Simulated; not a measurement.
Values are calculated unless marked as measured or tabulated.
Pm4+, 57 electrons, occupied as [Xe] 4f2 5d1 (not the ground configuration). Code: a radial shooting solver on a logarithmic mesh with Libxc functionals. Model: Dirac Kohn-Sham, BLYP, spin-unpolarised, spherical densities, finite nucleus; open shells fill j = l - 1/2 first; Fermi nuclear charge, rms radius 4.962 fm.

Radial electron density D(r) = 4 pi r^2 rho(r):

| r (bohr) | D(r) (e/bohr) |
|---|---|
| 0.0011 | 4.020 |
| 0.00126 | 5.030 |
| 0.001455 | 6.357 |
| 0.001681 | 8.005 |
| 0.001941 | 10.04 |
| 0.002241 | 12.52 |
| 0.002568 | 15.35 |
| 0.002966 | 18.92 |
| 0.003425 | 23.15 |
| 0.003956 | 28.09 |
| 0.004568 | 33.73 |
| 0.005234 | 39.69 |
| 0.006044 | 46.54 |
| 0.006981 | 53.77 |
| 0.008062 | 61.07 |
| 0.009236 | 67.67 |
| 0.01067 | 73.85 |
| 0.01232 | 78.70 |
| 0.01423 | 81.71 |
| 0.01643 | 82.59 |
| 0.01882 | 81.50 |
| 0.02174 | 78.79 |
| 0.02511 | 75.48 |
| 0.029 | 73.03 |
| 0.03349 | 73.00 |
| 0.03836 | 76.22 |
| 0.04431 | 83.18 |
| 0.05117 | 92.45 |
| 0.05909 | 101.3 |
| 0.06825 | 106.2 |
| 0.07819 | 105.3 |
| 0.0903 | 98.27 |
| 0.1043 | 88.38 |
| 0.1204 | 80.87 |
| 0.1391 | 79.99 |
| 0.1594 | 85.18 |
| 0.184 | 91.92 |
| 0.2125 | 92.31 |
| 0.2455 | 81.81 |
| 0.2835 | 63.25 |
| 0.3248 | 46.20 |
| 0.3751 | 36.50 |
| 0.4332 | 36.75 |
| 0.5003 | 41.00 |
| 0.5777 | 41.59 |
| 0.6619 | 36.13 |
| 0.7644 | 26.73 |
| 0.8828 | 18.28 |
| 1.02 | 13.30 |
| 1.168 | 11.18 |
| 1.349 | 9.740 |
| 1.558 | 7.801 |
| 1.799 | 5.361 |
| 2.078 | 3.091 |
| 2.381 | 1.560 |
| 2.749 | 0.6396 |
| 3.175 | 0.2225 |
| 3.667 | 0.06543 |
| 4.235 | 0.01583 |
| 4.852 | 0.003339 |
| 5.603 | 0.0004848 |

D(r) has 4 maxima, at r = 0.0162, 0.0716, 0.199, 0.546 bohr, and minima at 0.0312, 0.132, 0.400 bohr, inside which lie 2.01, 11.18, 29.10 electrons.

Run time: the run behind this took 0.17 s of wall time on one thread (processor not recorded).
